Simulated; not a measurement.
Results of a calculation; reference values are marked as such.
Fractional charge and spin in the 6p shell of nobelium: the spin-up occupation runs from 2 to 3 and the spin-down occupation from 2 to 3; the fullest corner is No2+, [Hg] 5f14 6p(up 3, down 3). Level of theory: scalar-relativistic Kohn-Sham, r2SCAN, spin-polarised, spherical densities, finite nucleus; meta-GGA in the generalised Kohn-Sham scheme; Fermi nuclear charge, rms radius of each element as measured or else 0.836 A^(1/3) + 0.57 fm (a radial shooting solver on a logarithmic mesh with Libxc functionals). Energy (eV) minus the two flat planes that join the four corners (they meet along the diagonal where the two added fractions sum to one electron); zero is where a piecewise linear energy would lie.

down \ up       2     2.5       3
2           0.000  -1.619   0.000
2.5        -1.619   0.311  -1.536
3           0.000  -1.536   0.000

Corners above the fullest one (they belong to No3+ and the next ion): (up 3, down 2) 47.575 eV, (up 2, down 3) 47.575 eV, (up 2, down 2) 109.02 eV. With half an added electron in each spin the energy lies 0.311 eV from the planes, and with half an added electron in spin up alone -1.619 eV. The planes are only a guide here: the flat-plane condition holds for ground states with one frontier orbital, while this shell lies below other occupied shells, so the corners above the fullest one are inner-hole states and not the ground states of those ions.

Time and hardware: 6 timed runs behind this needed 0.29 to 0.31 s of wall time each (median 0.31 s), on one thread (processor not recorded).
